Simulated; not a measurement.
Bh I, configuration [Rn] 5f14 6d6 7s1 (not the ground configuration). Method: scalar-relativistic Kohn-Sham, r2SCAN, spin-polarised, spherical densities, finite nucleus; open shells are filled with parallel spins first (spin-orbit coupling, left out, can overturn this in heavy ions); meta-GGA in the generalised Kohn-Sham scheme; Fermi nuclear charge, rms radius 5.97 fm (estimated from 0.836 A^(1/3) + 0.57 fm); computed with a radial shooting solver on a logarithmic mesh with Libxc functionals.

Normalised radial functions P(r) = r R(r), r in bohr:

r          5f down  7s down
0.0004693   0.0000   0.0238
0.0007585   0.0000   0.0311
0.001216    0.0000   0.0391
0.001965    0.0000   0.0470
0.00315     0.0000   0.0515
0.005091    0.0000   0.0473
0.008228    0.0002   0.0261
0.01319     0.0011  -0.0156
0.02132     0.0057  -0.0636
0.03445     0.0264  -0.0627
0.05523     0.1017   0.0318
0.08926     0.3080   0.1004
0.1431      0.6084  -0.0573
0.2313      0.5638  -0.0999
0.3737     -0.3133   0.1857
0.5992     -1.1677  -0.0647
0.9683     -0.9612  -0.2610
1.565      -0.3539   0.3033
2.509      -0.0621   0.6320
4.054      -0.0040   0.4298
6.5        -0.0001   0.1336
10.5       0.0000   0.0145

5f down: eigenvalue -34.931 eV, 1 radial node at r = 0.326 bohr, <r> = 0.827 bohr, 90 % of the charge inside 1.27 bohr. 7s down (empty): eigenvalue -4.622 eV, 6 radial nodes at r = 0.0113, 0.0488, 0.126, 0.273, 0.563, 1.25 bohr, <r> = 3.16 bohr, 90 % of the charge inside 4.77 bohr.

Time and hardware: the run behind this took 0.45 s of wall time on one thread (processor not recorded).
